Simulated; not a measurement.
A search over several starts for the lowest SCF solution of C2H6CdSe⁺, that is CdMe(SeMe) with one electron fewer at the given spin, in a small basis.

```yaml
crystal:
  periodic: [false, false, false]
  atoms:
    - {symbol: Cd, position_ang: [0.267922, -0.750105, 0.571088]}
    - {symbol: C, position_ang: [0.181763, -0.442710, 2.672705]}
    - {symbol: H, position_ang: [-0.863105, -0.251525, 2.986092]}
    - {symbol: H, position_ang: [0.809613, 0.424873, 2.955152]}
    - {symbol: H, position_ang: [0.555915, -1.342984, 3.198476]}
    - {symbol: Se, position_ang: [0.380053, -1.141746, -1.884946]}
    - {symbol: C, position_ang: [-0.247412, 0.634559, -2.514230]}
    - {symbol: H, position_ang: [-1.276347, 0.846228, -2.170407]}
    - {symbol: H, position_ang: [-0.244688, 0.581194, -3.619058]}
    - {symbol: H, position_ang: [0.436285, 1.442216, -2.194873]}
basis:
  gaussian: {orbitals: def2-SVP}
total_charge: 1
magnetization: {spin_polarized: true, initial_magnetization: 1}
hamiltonian: {xc: pbe0, dispersion: d4}
output: {orbitals: {seedname: orbitals}}
```

```sh
$ dft run in.yaml --threads 4 --pin off --events-out ev --progress --plain --max-ram 3916MiB
```

It prints (some lines left out):

```
Functional definition: PBE0
  name "PBE0"
  cite "Adamo & Barone, J. Chem. Phys. 110, 6158 (1999) doi:10.1063/1.478522"
  cite "Perdew, Burke & Ernzerhof, Phys. Rev. Lett. 77, 3865 (1996) doi:10.1103/PhysRevLett.77.3865"
  parent pbe
  parameter a = 0.25
  parameter kappa = 0.804
  parameter beta = 0.06672455060314922
  exchange = (1 - a)*pbe_x(kappa = kappa, mu = beta*pi^2/3) + a*exact_x
  correlation = pbe_c(beta = beta)
1243 factors; integrals over basis functions are off by at most 1.3e-3 eV
mean field evaluation 1: about -72042.1646 eV, gradient 5.5e1 eV
mean field evaluation 2: about -71998.3172 eV, gradient 8.8e1 eV
mean field evaluation 4: about -72057.6020 eV, gradient 6.6e0 eV
mean field evaluation 8: about -72058.0097 eV, gradient 1.1e0 eV
mean field evaluation 16: about -72058.0162 eV, gradient 1.0e-3 eV
mean field evaluation 32: about -72057.8968 eV, gradient 1.1e0 eV
mean field -72058.01621997 eV, -2648.0832534062 hartree, gradient 2.2e-5 eV, S^2 0.753914; 2 other end points of the search recorded, 0 dependent functions left out
reference -72058.01625329 eV, -2648.0832546309 hartree; 36, 35 occupied and 85, 86 virtual orbitals, 1243 factors
Total energy: -72058.16647400 eV, -2648.0887751402 hartree
```

Hardware: 4 threads of Intel Xeon on a shared host. Wall time 12 s.

In the def2 sets Cd takes a core potential; there is no spin–orbit coupling.
